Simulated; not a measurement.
Pb3+, 79 electrons, occupied as [Kr] 4d10 4f14 5s2 5p4 5d10 6s1 6d2 (not the ground configuration). Calculated with a radial shooting solver on a logarithmic mesh with Libxc functionals: Dirac Kohn-Sham, RPBE, spin-unpolarised, spherical densities, finite nucleus; open shells fill j = l - 1/2 first; Fermi nuclear charge, rms radius 5.5012 fm.

Spin-orbit splittings of the eigenvalues, e(l+1/2) - e(l-1/2), with zeta = 2 splitting/(2l+1) and mean radii in bohr:

| shell | occ. | splitting (eV) | zeta (eV) | <r> j=l-1/2 | <r> j=l+1/2 |
|---|---|---|---|---|---|
| 2p | 6 | 2189 | 1460 | 0.05488 | 0.06379 |
| 3p | 6 | 488.5 | 325.7 | 0.1644 | 0.1807 |
| 3d | 10 | 104.0 | 41.59 | 0.1570 | 0.1619 |
| 4p | 6 | 119.6 | 79.73 | 0.3852 | 0.4196 |
| 4d | 10 | 22.34 | 8.938 | 0.4242 | 0.4352 |
| 4f | 14 | 5.053 | 1.444 | 0.4493 | 0.4554 |
| 5p | 4 | 23.24 | 15.49 | 0.8997 | 0.9835 |
| 5d | 10 | 3.064 | 1.225 | 1.181 | 1.214 |
| 6d | 2 | 0.3808 | 0.1523 | 3.259 | 3.323 |

Cost: the calculation behind this needed 0.23 s of wall time on one thread (processor not recorded).
